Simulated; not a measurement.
Results of a calculation; reference values are marked as such.
All-electron atom: Pb2+ in [Xe] 4f14 5d10 6s1 7s1 (not the ground configuration). Code: a radial shooting solver on a logarithmic mesh with Libxc functionals. Model: scalar-relativistic Kohn-Sham, PBEsol, spin-unpolarised, spherical densities, finite nucleus; Fermi nuclear charge, rms radius 5.5012 fm.

Local quantities along the radius. ELF = 1/(1 + alpha^2) is the electron localisation function; alpha = (tau - tau_W)/tau_unif compares the Pauli kinetic energy density with that of the uniform gas; s = |grad rho|/(2 (3 pi^2)^(1/3) rho^(4/3)) is the reduced gradient; 4 pi r^2 rho is in e/bohr; -r V(r) is the screened charge that the Kohn-Sham potential presents (atomic units). tau is taken from the large components.

| r (bohr) | ELF | alpha | s | 4 pi r^2 rho | -r V(r) |
|---|---|---|---|---|---|
| 0.001162 | 0.999 | 0.02350 | 0.8447 | 15.32 | 81.41 |
| 0.0016 | 0.999 | 0.02668 | 0.7389 | 23.81 | 81.16 |
| 0.002203 | 0.999 | 0.03188 | 0.6675 | 35.98 | 80.83 |
| 0.003034 | 0.998 | 0.04072 | 0.6255 | 52.34 | 80.38 |
| 0.004179 | 0.997 | 0.05666 | 0.6101 | 72.29 | 79.76 |
| 0.005754 | 0.992 | 0.08807 | 0.6208 | 93.10 | 78.94 |
| 0.007925 | 0.976 | 0.1572 | 0.6569 | 109.3 | 77.84 |
| 0.01091 | 0.904 | 0.3265 | 0.7098 | 114.6 | 76.41 |
| 0.01503 | 0.647 | 0.7393 | 0.7290 | 108.1 | 74.55 |
| 0.0207 | 0.358 | 1.340 | 0.5845 | 101.5 | 72.16 |
| 0.0285 | 0.409 | 1.201 | 0.3325 | 114.1 | 69.18 |
| 0.03925 | 0.676 | 0.6926 | 0.2953 | 144.3 | 65.51 |
| 0.05405 | 0.720 | 0.6230 | 0.4177 | 153.9 | 61.02 |
| 0.07444 | 0.437 | 1.135 | 0.4602 | 128.8 | 55.71 |
| 0.1025 | 0.419 | 1.178 | 0.2312 | 127.2 | 49.63 |
| 0.1412 | 0.703 | 0.6492 | 0.2922 | 145.6 | 42.93 |
| 0.1944 | 0.499 | 1.003 | 0.4904 | 106.3 | 35.78 |
| 0.2677 | 0.346 | 1.374 | 0.1986 | 83.54 | 28.50 |
| 0.3687 | 0.708 | 0.6419 | 0.2648 | 97.00 | 21.52 |
| 0.5077 | 0.547 | 0.9104 | 0.5391 | 59.78 | 15.54 |
| 0.6992 | 0.328 | 1.430 | 0.4431 | 29.75 | 10.90 |
| 0.9629 | 0.652 | 0.7313 | 0.4121 | 22.84 | 7.495 |
| 1.326 | 0.586 | 0.8400 | 0.6799 | 12.59 | 5.167 |
| 1.826 | 0.353 | 1.353 | 1.100 | 4.441 | 3.866 |
| 2.515 | 0.091 | 3.152 | 2.041 | 1.000 | 3.124 |
| 3.463 | 0.010 | 9.931 | 0.8561 | 0.2973 | 2.716 |
| 4.769 | 0.867 | 0.3909 | 0.9811 | 0.3190 | 2.759 |
| 6.568 | 0.999 | 0.02589 | 3.299 | 0.1076 | 2.460 |
| 9.045 | 1.000 | 0.003814 | 12.21 | 0.007373 | 2.287 |

On this mesh the ELF has minima near r = 0.024, 0.087, 0.23, 0.70, 3.5 bohr, which separate the shells, and maxima near 0.046 (0.74), 0.14 (0.70), 0.37 (0.71), 1.1 (0.67).

Self-consistent cycle (total energy in hartree, residual of the potential): 1: -20848.73822, 2e+01; 2: -20865.67667, 8e+00; 3: -20869.15152, 9e-01; 4: -20868.98693, 7e-01; 5: -20869.03290, 3e-02; 6: -20869.03911, 2e-02; 7: -20869.03918, 4e-03; 8: -20869.03921, 2e-03; 9: -20869.03922, 3e-05; 10: -20869.03922, 2e-05; 11: -20869.03922, 2e-06; 12: -20869.03922, 2e-06; 13: -20869.03922, 7e-08; 14: -20869.03922, 8e-09.

The calculation behind this took 0.22 s of wall time on one thread of Arm Neoverse N1. The host was shared with other jobs, which can slow a run.
